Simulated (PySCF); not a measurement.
# Cm²⁺: ionisation energy

Cm²⁺ [Rn] 5f8 (7F) → Cm³⁺ [Rn] 5f7 (8S), as a difference of total energies. Calculation: PySCF 2.14, in cc-pVDZ-X2C; the spin-free X2C one-electron Hamiltonian (Gaussian nucleus). Correlated levels: valence: [Xe] 4f14 5d10 frozen. The calculations carry no spin-orbit coupling.

| method | ionisation energy (eV) |
| --- | --- |
| UHF | 16.968 |
| MP2 (valence) | 19.655 |
| SCS-MP2 (valence) | 19.612 |
| CCSD (valence) | 19.151 |
| CCSD(T) (valence) | 19.292 |

**Question.** How much does correlation contribute at CCSD(T) (valence)?

**Answer.** 19.292 − (16.968) = 2.324 eV, measured against UHF.

A first-order spin-orbit estimate (lowest level to lowest level, LS coupling) adds 0.590 eV.

Errors of the correlated levels include the incompleteness of this basis and the frozen core.

For comparison: 20.1 ± 0.4 eV (semi-empirical (NIST evaluation); NIST Atomic Spectra Database, ionization energies).
